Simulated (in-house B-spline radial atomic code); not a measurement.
RPA and G0W0 for Rf III (Rf2+), [Rn] 5f14 7s2, as one setting changes: the share of exact exchange in the PBE hybrid start. A dash marks a level of low quasi-particle weight. Computed with a B-spline radial code for spherical atoms: all electrons, scalar-relativistic (spin-free one-electron X2C), finite nucleus, each spin shell either full or empty, empty states to l = 9 with an (l + 1/2)⁻⁴ tail; G0W0 by contour deformation at full frequency.

Without the two-electron picture change, the correlation of inner shells comes somewhat too large for so heavy an element.

```csv
share of exact exchange in the PBE hybrid start,mean-field level (eV),G0W0 level (eV),RPA correlation (Eh)
0,-20.214,7s -24.113,-10.014
0.1,-20.505,7s -24.080,-9.9423
0.2,-20.794,7s -24.043,-9.8745
0.3,-21.082,7s -24.004,-9.8093
0.4,-21.369,7s -23.965,-9.7462
0.5,?,?,?
0.6,-21.938,7s -23.889,-9.6256
0.7,-22.221,7s -23.852,-9.5676
0.8,?,?,?
0.9,-22.782,7s -23.780,-9.4558
1,-23.060,7s -23.745,-9.4017
```

Problem. What belongs in the row for 0.5?

Solution. mean-field level (eV): -21.654; G0W0 level (eV): 7s -23.927; RPA correlation (Eh): -9.6851.

Problem. What belongs in the row for 0.8?

Solution. mean-field level (eV): -22.502; G0W0 level (eV): 7s -23.815; RPA correlation (Eh): -9.511.

Timing: 9 timed runs behind this took 34 to 35 s of wall time each (median 35 s), on one thread of Arm Neoverse N1. The hosts were shared with other jobs, which can slow a run.
